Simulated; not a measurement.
Gas-phase electronic energies from the program, PBE0-D4/def2-TZVP geometries. CCSD(T)/CBS is the MP2 limit (def2-TZVPP, def2-QZVPP) plus CCSD(T) − MP2 in def2-TZVPP, frozen cores. DFT in def2-TZVPP. For Ge outer-core shells are correlated without core-valence functions, which leaves a few kJ/mol of doubt a bond. Scalar relativity is left out up to krypton. Each species was taken in one conformer, which may not be the lowest.

Reaction (redistribution): `C[O][GeH]([F])[AlH2]` + `CB(C)O` → `C[O][GeH]([OH])[F]` + `C[B](C)[AlH2]`

```csv
level,ΔE (kJ/mol),difference from CCSD(T)/CBS
r2SCAN-D4,160.0,2.3
r2SCAN,160.4,2.7
PBE0,162.8,5.1
HF/def2-TZVPP,154.5,-3.2
MP2/def2-TZVPP,156.2,-1.5
SCS-MP2/def2-TZVPP,154.6,-3.1
CCSD/def2-TZVPP,155.9,-1.8
SCS-MP2/def2-QZVPP,154.9,-2.8
MP2/CBS(def2),158.2,0.5
CCSD/CBS(def2),157.9,0.2
CCSD(T)/CBS,157.7,0
```

Largest T1 diagnostic among the species: 0.012.

CCSD(T)/CBS has its own doubt, a few kJ/mol and more with outer-core shells, so smaller differences from it don't rank the levels.

Wall-clock times of runs on species here: PBE0-D4/def2-TZVP vibrational analysis (3 runs), 2.1 to 3.7 min each. They ran on 2 to 4 threads of Arm Neoverse V1 or Intel Xeon 6975P-C (where recorded). Some shared hosts; development build.
